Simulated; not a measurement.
Consider the formal exchange of groups at a Zn–C bond: `B[CH]([SiH3])[ZnH]` + `OCS` → `S[CH2][ZnH]` + `BC(O)[SiH3]`.

Computed with an electronic-structure code on PBE0-D4/def2-TZVP structures; ΔE is electronic, products minus reactants. CCSD(T)/CBS adds triple-zeta CCSD(T) − MP2 to the extrapolated MP2 energy (def2 sets, frozen cores). Functionals use def2-TZVPP. B3LYP here is the variant with VWN-RPA as its local correlation; programs differ in this. Scalar relativity is left out up to krypton. Each species was taken in one conformer, which may not be the lowest.

`B[CH]([SiH3])[ZnH]`:

```xyz
11

B     1.473    0.110   -0.661
C    -0.006    0.379   -0.521
Si   -0.702    0.664    1.186
Zn   -0.598   -1.460   -0.974
H     2.071   -0.467    0.211
H     2.075    0.399   -1.659
H    -0.461    1.009   -1.294
H    -2.186    0.501    1.229
H    -0.402    2.037    1.674
H    -0.113   -0.322    2.134
H    -1.152   -2.849   -1.325
```

`OCS`:

Cartesian coordinates in Å:
```
O -1.093 -0.528 -0.270
C 0.199 -0.236 0.199
S 0.335 1.498 0.636
H -1.115 -1.454 -0.531
H 0.432 -0.772 1.128
H 0.965 -0.482 -0.543
H 0.275 1.973 -0.618
```

`S[CH2][ZnH]`:

Cartesian coordinates in Å:
```
S 1.112 -0.789 -1.090
C -0.228 -0.697 0.141
Zn -0.742 1.172 0.341
H 1.943 0.124 -0.563
H 0.052 -1.229 1.051
H -1.053 -1.250 -0.315
H -1.084 2.669 0.435
```

`BC(O)[SiH3]`:

Cartesian coordinates in Å:
```
B -0.061 0.106 -1.506
C -0.072 -0.744 -0.252
O 1.077 -1.512 0.021
Si -0.198 0.797 0.941
H -1.082 0.660 -1.807
H 0.949 0.323 -2.104
H -1.015 -1.274 -0.053
H 1.036 -1.833 0.926
H 0.372 0.312 2.227
H 0.605 1.959 0.477
H -1.611 1.208 1.131
```

```csv
level,ΔE (kcal/mol),difference from CCSD(T)/CBS
PBE-D4,15.2,-3.6
r2SCAN-D4,16.9,-1.9
PBE0-D4,17.4,-1.4
B3LYP-D4,16.9,-1.9
ωB97X-V,17.8,-1.0
ωB97M-V,17.6,-1.2
B2PLYP,18.0,-0.8
PBE,15.0,-3.8
r2SCAN,16.9,-1.9
PBE0,17.2,-1.6
B3LYP,16.6,-2.2
HF/def2-TZVPP,21.0,2.2
MP2/def2-TZVPP,20.4,1.6
SCS-MP2/def2-TZVPP,20.3,1.5
CCSD/def2-TZVPP,19.7,0.9
CCSD(T)/def2-TZVPP,19.6,0.8
HF/def2-QZVPP,21.0,2.2
MP2/def2-QZVPP,20.0,1.2
SCS-MP2/def2-QZVPP,19.9,1.1
HF/CBS(def2),21.0,2.2
MP2/CBS(def2),19.6,0.8
CCSD/CBS(def2),19.0,0.2
CCSD(T)/CBS,18.8,0
```

Largest T1 diagnostic among the species: 0.014.

From PBE to PBE0 (25 % exact exchange), in def2-TZVPP and without D4, ΔE moves by +2.1 kcal/mol.

CCSD(T)/CBS has its own doubt, a few kJ/mol, so smaller differences from it don't rank the levels.

Wall times of runs on species here (7 to 11 atoms): PBE-D4/def2-TZVPP single point (4 runs), 1.1 to 3.7 s each on 2 to 4 threads; B3LYP-D4/def2-TZVPP single point (4 runs), 1.6 to 6.5 s each on 2 to 4 threads; wB97X-V/def2-TZVPP single point (4 runs), 3 to 12 s each on 2 to 4 threads; wB97M-V/def2-TZVPP single point (4 runs), 3.8 to 17 s each on 2 to 4 threads; PBE0-D4/def2-TZVP relaxation (4 runs), 11 to 60 s each on 2 to 4 threads; CCSD(T)/def2-TZVPP single point (2 runs), 12 s to 7.9 min each on 2 threads. They ran on various Arm Neoverse and Intel Xeon processors. The hosts were shared, so the times are rough. The program was a development build.
